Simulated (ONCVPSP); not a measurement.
# What one change does to a pseudopotential (curium, ONCV)

- Element: curium
- Generator: ONCVPSP 4.0.1
- Type: optimised norm-conserving Vanderbilt (ONCV)
- Functional: LDA (Perdew-Zunger)
- Relativity: scalar-relativistic
- Frozen core: [Xe] 4f14 5d10
- Valence charge: 18
- Reference configuration: 5f7 6s2 6p6 6d1.5 7s1.5
- Partial waves: 6s+7s: rc 2.45 bohr, ncon 4, nbas 9, qcut 4 1/bohr, 3 projectors, debl 1.3 Ha; 6p: rc 1.95 bohr, ncon 5, nbas 8, qcut 3.7 1/bohr, 3 projectors, debl 3.6 Ha; 6d: rc 2.65 bohr, ncon 4, nbas 7, qcut 3.6 1/bohr, 2 projectors, debl 1.3 Ha; 5f: rc 1.30 bohr, ncon 3, nbas 8, qcut 11.5 1/bohr, local
- Local potential: the f channel
- Core correction: polynomial model core, fcfact 0.75

All-electron outer shells of the reference configuration (LDA (Perdew-Zunger), scalar-relativistic, ld1.x):

```
shell  level (eV)  outermost node (bohr)  outermost maximum (bohr)
   5d     -120.63                   0.40                      0.73
   6s      -55.86                   0.71                      1.23
   6p      -25.71                   0.82                      1.49
   5f       -6.52                   0.40                      0.91
   7s       -4.58                   1.60                      3.23
   6d       -1.98                   0.98                      2.28
```

Change: f: nproj 1; local potential polynomial inside 1.25 bohr (lpopt 5, dvloc0 -1 Ha).

Cutoffs: the cutoffs (Ha) at which the residual kinetic energy of the hardest occupied pseudo-wave falls to 1 and 0.1 mHa per electron; they do not see the model core or the augmentation charge, which bear on the density cutoff. Errors are all-electron minus pseudo energies relative to the spin-unpolarised reference configuration.

**Question.** How do hardness, ghosts and transferability respond?

**Answer.** The potential gets neither clearly harder nor softer (55 Ha and 61 Ha → 55 Ha and 61 Ha); both files keep a bound ghost (s); the lowest positive-energy flag moves from d at 55.5 eV to d at 99.2 eV; the errors of the 4 common tests hardly move; the range in which the d phases agree widens (upper end 1.9 → 3.3).

```csv
quantity,base,changed
"cutoff, loose",55 Ha,55 Ha
"cutoff, tight",61 Ha,61 Ha
bound ghosts,s,s
GHOST(+) flags under 300 eV,"d at 55.5 eV, p at 173.9 eV","d at 99.2 eV, p at 251.1 eV"
"error for 5f7 6s2 6p6 6d1 7s2, meV [ΔE -1.28 eV]",-0.5,-0.4
"error for 5f7 6s2 6p6 6d1 7s1, meV [ΔE 6.10 eV]",-2.8,-2.8
"error for 5f7 6s2 6p6 6d1 7s0, meV [ΔE 19.25 eV]",-11,-11
"error for 5f7 6s2 6p6 6d2 7s0, meV [ΔE 8.30 eV]",-15,-14
s: phases at 2.49 bohr within 0.05 rad from the reference energy up to (Ha; the scan ends near 5),4.8,to the end of the scan
p: phases at 1.98 bohr within 0.05 rad from the reference energy up to (Ha; the scan ends near 5),to the end of the scan,to the end of the scan
d: phases at 2.69 bohr within 0.05 rad from the reference energy up to (Ha; the scan ends near 5),1.9,3.3
f: phases at 1.32 bohr within 0.05 rad from the reference energy up to (Ha; the scan ends near 5),3.9,4.6
"rms error of d²Exc/dni dnj with the model core, mHa",1.27,1.27
```

 A true bound ghost makes a file unfit for plane-wave use even where its test errors are small: the radial tests pick states by their node count and pass the ghost by.

Time and hardware: of two timed runs behind this, the shorter took 6.3 s of wall time and the longer 6.6 s, on one thread (processor not recorded).
